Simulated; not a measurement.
Reactions of C3H9BS, SMILES `CB(C)CS`.

Computed with an electronic-structure code on PBE0-D4/def2-TZVP structures; ΔE is electronic, products minus reactants. CBS: MP2 limit from def2 TZ/QZ plus the TZ coupled-cluster correction, frozen cores. This one scheme is used for every species. DFT in def2-TZVPP. B3LYP here is the variant with VWN-RPA as its local correlation; programs differ in this. For Se outer-core shells are correlated without core-valence functions, which leaves a few kJ/mol of doubt a bond. Scalar relativity is left out up to krypton. One conformer a species, not always the lowest. Close contacts that the SMILES don't draw, and that count in the energies: S···B 2.35 Å in `CB(C)CS`; S···B 2.15 Å in `CBCS`.

| reaction | CCSD(T)/CBS(def2) (kJ/mol) |
| --- | --- |
| `CB(C)CS` + H₂S → `CB(C)S` + CH₃SH | -75 |
| `CB(C)CS` + `OB[SiH3]` → `[SiH3]BOCS` + `CBC` | ? |
| `CB(C)CS` + H₂Se → `CB(C)[SeH]` + CH₃SH | ? |
| `CB(C)CS` + `O[SiH2]S` → `CO[SiH2]S` + `CBCS` | 105 |
| `CB(C)CS` + `O=CO` → `O=COCS` + `CBC` | 100 |
| `CB(C)CS` + `C=COCO` → `C=COCOC` + `CBCS` | ? |
| `CB(C)CS` + `C[SiH2]N[SiH3]` → `C[SiH2]N(C)[SiH3]` + `CBCS` | 85 |
| `CB(C)CS` + `C[NH][AlH][Cl]` → `C[N](C)[AlH][Cl]` + `CBCS` | 71 |
| `CB(C)CS` + H₂ → `CBC` + CH₃SH | 0 |

Q: Fill in the missing values. (An estimate is asked.)

A: Computed: `CB(C)CS` + `OB[SiH3]` → `[SiH3]BOCS` + `CBC`: +97.5 kJ/mol; `CB(C)CS` + H₂Se → `CB(C)[SeH]` + CH₃SH: -71.9 kJ/mol; `CB(C)CS` + `C=COCO` → `C=COCOC` + `CBCS`: +81.5 kJ/mol.

Largest T1 diagnostic: 0.016, for `O=CO`.

Wall times of runs on species here (2 to 16 atoms): PBE0-D4/def2-TZVPP single point (21 runs), 0.05 to 6.5 s each on 2 to 4 threads, plus one NVIDIA H100 GPU for 2 of the runs; PBE0-D4/def2-TZVP vibrational analysis (17 runs), 0.15 s to 4.2 min each on 2 to 4 threads, plus one NVIDIA H100 GPU for 2 of the runs. They ran on various AMD EPYC, Arm Neoverse and Intel Xeon processors (where recorded). Some hosts and some GPUs were shared, so the times are rough. The program was a development build.
